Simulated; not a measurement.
A set of 12 reactions (ligand exchange), with CCSD(T)/CBS values in kJ/mol:

```json
{"reaction": "`[CH3][Zr]([NH2])([OH])[OH]` + `CNC` → `C[N](C)[Zr]([CH3])([OH])[OH]` + NH₃", "ΔE": "-9.6"}
{"reaction": "`C=CB(F)CC` + HCl → `CCB(F)Cl` + `C=C`", "ΔE": "-74.5"}
{"reaction": "`C[Se][GaH][Cl]` + `NCN` → `NC[NH][GaH][Cl]` + `C[SeH]`", "ΔE": "55.3"}
{"reaction": "`[SiH3]S[SiH2]S` + `BO` → `BO[SiH2]S` + `[SiH3]S`", "ΔE": "-22.0"}
{"reaction": "`[AlH2][SiH2][O][AlH][SiH3]` + `BCO` → `BCO[SiH2][AlH2]` + `[OH][AlH][SiH3]`", "ΔE": "77.1"}
{"reaction": "`C[Si](S)(Cl)C=O` + NH₃ → `C[Si](N)(S)Cl` + `C=O`", "ΔE": "-79.4"}
{"reaction": "`[NH2][Al]([SiH3])[SiH2]O` + `[CH3][In]([OH])[F]` → `[CH3][In]([F])[O][SiH3]` + `[NH2][AlH][SiH2]O`", "ΔE": "-96.9"}
{"reaction": "`O[Si]1([O][AlH2])CN1` + NH₃ → `N[Si]1(O)CN1` + `[OH][AlH2]`", "ΔE": "66.2"}
{"reaction": "`O[SiH2]C#C[SiH2]O` + `O[SiH]1C=C1` → `O[SiH2]O[SiH]1C=C1` + `C#C[SiH2]O`", "ΔE": "-82.5"}
{"reaction": "`N[Si@H](O)O[Si@@H](N)O` + H–F → `N[Si@H](F)O[Si@@H](N)O` + H₂O", "ΔE": "-45.0"}
{"reaction": "`C=C=C(O)[SiH2]O` + H₂S → `C=C=C(O)[SiH2]S` + H₂O", "ΔE": "30.7"}
{"reaction": "`[SiH3]CC1C[SiH2]1` + `C[O][Ga]([OH])[SH]` → `C[O][Ga]([SH])[O][SiH3]` + `CC1C[SiH2]1`", "ΔE": "-106.5"}
```

Calculated with an electronic-structure code (gas phase, PBE0-D4/def2-TZVP geometries, no zero-point term in ΔE). CCSD(T)/CBS is the MP2 limit (def2-TZVPP, def2-QZVPP) plus CCSD(T) − MP2 in def2-TZVPP, frozen cores. This one scheme is used for every species. DFT in def2-TZVPP. B3LYP here is the variant with VWN-RPA as its local correlation; programs differ in this. def2 core potentials past Kr. For Ga, In, Se, Zr outer-core shells are correlated without core-valence functions, which leaves a few kJ/mol of doubt a bond. Scalar relativity is left out up to krypton. One conformer a species, not always the lowest. Close contacts that the SMILES don't draw, and that count in the energies: H···Al 1.82 Å in `[AlH2][SiH2][O][AlH][SiH3]`; O···B 1.68 Å in `BCO`.

(1) Give the mean, mean absolute and largest difference (level minus CCSD(T)/CBS, kJ/mol) for: PBE-D4, r2SCAN-D4, B3LYP-D4, ωB97X-V, B2PLYP, PBE, r2SCAN, PBE0, HF/def2-TZVPP, MP2/def2-TZVPP, SCS-MP2/def2-TZVPP, CCSD(T)/def2-TZVPP, HF/def2-QZVPP, CCSD/CBS(def2). (Best estimate.)

The largest T1 diagnostic in the set is 0.016, for `[CH3][Zr]([NH2])([OH])[OH]` (customary mark 0.02).

CCSD(T)/CBS is a level of theory with its own doubt, and the functionals carry their triple-zeta basis error, so these figures describe this set and don't rank the functionals.

## Answers

(1) The calculation gave: 
| level | mean | mean absolute | largest |
| --- | --- | --- | --- |
| PBE-D4 | 8.4 | 11.8 | 31.6 |
| r2SCAN-D4 | 3.3 | 4.6 | 20.0 |
| B3LYP-D4 | -1.0 | 3.4 | -18.8 |
| ωB97X-V | -0.2 | 2.4 | 6.6 |
| B2PLYP | -2.7 | 5.0 | -19.3 |
| PBE | 7.3 | 10.9 | 31.7 |
| r2SCAN | 3.1 | 4.9 | 18.5 |
| PBE0 | 4.7 | 7.3 | 20.0 |
| HF/def2-TZVPP | -13.4 | 22.5 | -86.0 |
| MP2/def2-TZVPP | -0.9 | 3.3 | -7.6 |
| SCS-MP2/def2-TZVPP | -3.4 | 4.6 | -12.6 |
| CCSD(T)/def2-TZVPP | -0.2 | 1.8 | 4.5 |
| HF/def2-QZVPP | -14.2 | 23.4 | -86.6 |
| CCSD/CBS(def2) | -2.2 | 3.7 | -14.2 |

Wall-clock times of runs on species here (2 to 18 atoms): PBE-D4/def2-TZVPP single point (45 runs), 0.2 to 21 s each on 2 to 4 threads, plus one NVIDIA H100 GPU for 5 of the runs; B3LYP-D4/def2-TZVPP single point (45 runs), 0.25 to 17 s each on 2 to 4 threads, plus one NVIDIA H100 GPU for 5 of the runs; CCSD(T)/def2-QZVPP single point (9 runs), 0.75 to 37 s each on 2 threads, plus one NVIDIA H100 GPU for one of the runs; wB97X-V/def2-TZVPP single point (45 runs), 0.4 to 20 s each on 2 to 4 threads, plus one NVIDIA H100 GPU for 5 of the runs; PBE0-D4/def2-TZVP relaxation (45 runs), 0.6 s to 4.2 min each on 2 to 4 threads, plus one NVIDIA H100 GPU for 8 of the runs; PBE0-D4/def2-TZVP vibrational analysis (29 runs), 0.8 s to 6 min each on 2 to 4 threads, plus one NVIDIA H100 GPU for 3 of the runs. They ran on various AMD EPYC, Arm Neoverse and Intel Xeon processors (where recorded). Some hosts and some GPUs were shared, so the times are rough. The program was a development build.
